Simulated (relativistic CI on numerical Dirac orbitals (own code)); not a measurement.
Inner-shell lines of Cf LXXVII

Calculated at this level of theory: Dirac-Coulomb-Breit CI, KLI orbitals optimised for each configuration, QED by a radiative potential, unscaled Slater integrals (own radial code, finite nucleus).

Configurations in the expansion (outside the closed core 2s2 2p6 3s2 3p6): 1s²3d⁴, 1s3d⁴4p. Levels of other configurations are missing.

The table holds the strongest lines. The upper levels have an inner-shell vacancy. Auger decay, open to those above the ionisation limit, is not computed, and radiative decays to configurations outside the model are missing too. Absolute energies can be off by a few tenths of a per cent, so close lines can change order. LS names give the leading component, which can be well under half, for lower levels too. Brackets number the levels in order of energy.

| λ (Å) | Upper | Lower | A (s⁻¹) | gA (s⁻¹) |
| --- | --- | --- | --- | --- |
| 0.0918152 | 1s3d⁴4p ³I°7 [62] | 1s²3d⁴ ¹I6 [11] | 2.36e+15 | 3.54e+16 |
| 0.0918144 | 1s3d⁴4p ³H°6 [61] | 1s²3d⁴ ³H5 [10] | 2.11e+15 | 2.75e+16 |
| 0.0918051 | 1s3d⁴4p ³I°7 [139] | 1s²3d⁴ ³H6 [22] | 2.37e+15 | 3.55e+16 |
| 0.0917922 | 1s3d⁴4p ³G°5 [263] | 1s²3d⁴ ³F4 [32] | 2.39e+15 | 2.63e+16 |
| 0.0914534 | 1s3d⁴4p ³G°5 [121] | 1s²3d⁴ ¹G4 [3] | 3.32e+15 | 3.65e+16 |
| 0.0914531 | 1s3d⁴4p ³F°3 [132] | 1s²3d⁴ ³F3 [5] | 4.72e+15 | 3.30e+16 |
| 0.0914523 | 1s3d⁴4p ³G°4 [134] | 1s²3d⁴ ³F3 [5] | 4.62e+15 | 4.16e+16 |
| 0.0914476 | 1s3d⁴4p ⁵D°3 [194] | 1s²3d⁴ ⁵D2 [6] | 4.94e+15 | 3.46e+16 |
| 0.0914462 | 1s3d⁴4p ⁵F°4 [213] | 1s²3d⁴ ⁵D3 [9] | 3.70e+15 | 3.33e+16 |
| 0.0914462 | 1s3d⁴4p ³G°5 [204] | 1s²3d⁴ ³H4 [8] | 2.53e+15 | 2.79e+16 |
| 0.0914456 | 1s3d⁴4p ³F°4 [269] | 1s²3d⁴ ³F4 [17] | 4.64e+15 | 4.17e+16 |
| 0.0914444 | 1s3d⁴4p ³G°5 [271] | 1s²3d⁴ ³F4 [17] | 4.85e+15 | 5.34e+16 |
| 0.0914443 | 1s3d⁴4p ¹F°3 [285] | 1s²3d⁴ ¹D2 [18] | 5.02e+15 | 3.51e+16 |
| 0.0914441 | 1s3d⁴4p ¹I°6 [224] | 1s²3d⁴ ¹I6 [11] | 3.55e+15 | 4.62e+16 |
| 0.0914439 | 1s3d⁴4p ³H°5 [247] | 1s²3d⁴ ³G4 [14] | 4.69e+15 | 5.16e+16 |
| 0.0914438 | 1s3d⁴4p ³G°3 [266] | 1s²3d⁴ ³F2 [16] | 4.54e+15 | 3.18e+16 |
| 0.0914437 | 1s3d⁴4p ³H°6 [221] | 1s²3d⁴ ³H5 [10] | 2.94e+15 | 3.82e+16 |
| 0.0914435 | 1s3d⁴4p ³D°3 [272] | 1s²3d⁴ ³F4 [17] | 4.64e+15 | 3.25e+16 |
| 0.0914432 | 1s3d⁴4p ³I°7 [228] | 1s²3d⁴ ¹I6 [11] | 4.57e+15 | 6.86e+16 |
| 0.0914394 | 1s3d⁴4p ³H°6 [315] | 1s²3d⁴ ³H6 [22] | 2.43e+15 | 3.16e+16 |
| 0.0914393 | 1s3d⁴4p ⁵F°4 [306] | 1s²3d⁴ ⁵D3 [21] | 4.45e+15 | 4.00e+16 |
| 0.091439 | 1s3d⁴4p ¹G°4 [357] | 1s²3d⁴ ¹G4 [28] | 3.05e+15 | 2.74e+16 |
| 0.091439 | 1s3d⁴4p ⁵F°5 [302] | 1s²3d⁴ ⁵D4 [20] | 4.68e+15 | 5.15e+16 |
| 0.0914366 | 1s3d⁴4p ³G°5 [321] | 1s²3d⁴ ³G5 [23] | 2.62e+15 | 2.88e+16 |
| 0.0914364 | 1s3d⁴4p ⁵D°4 [309] | 1s²3d⁴ ⁵D4 [20] | 3.16e+15 | 2.84e+16 |
| 0.0914363 | 1s3d⁴4p ³G°3 [340] | 1s²3d⁴ ³F2 [25] | 4.23e+15 | 2.96e+16 |
| 0.0914362 | 1s3d⁴4p ³F°4 [343] | 1s²3d⁴ ³D3 [26] | 4.39e+15 | 3.95e+16 |
| 0.0914361 | 1s3d⁴4p ¹F°3 [373] | 1s²3d⁴ ¹D2 [31] | 4.07e+15 | 2.85e+16 |
| 0.0914357 | 1s3d⁴4p ³H°6 [324] | 1s²3d⁴ ³G5 [23] | 2.86e+15 | 3.71e+16 |
| 0.0914354 | 1s3d⁴4p ³I°7 [323] | 1s²3d⁴ ³H6 [22] | 4.64e+15 | 6.97e+16 |
| 0.0914349 | 1s3d⁴4p ¹H°5 [366] | 1s²3d⁴ ¹G4 [28] | 4.75e+15 | 5.22e+16 |
| 0.0914325 | 1s3d⁴4p ³G°4 [374] | 1s²3d⁴ ³F3 [29] | 3.11e+15 | 2.80e+16 |
| 0.0914307 | 1s3d⁴4p ³G°5 [381] | 1s²3d⁴ ³F4 [32] | 5.32e+15 | 5.85e+16 |
| 0.091428 | 1s3d⁴4p ³F°4 [384] | 1s²3d⁴ ³F4 [32] | 4.08e+15 | 3.68e+16 |
| 0.0914279 | 1s3d⁴4p ³D°3 [391] | 1s²3d⁴ ³P2 [33] | 4.54e+15 | 3.18e+16 |

The run behind this needed 0.5 s (wall time) on one thread (processor not recorded).
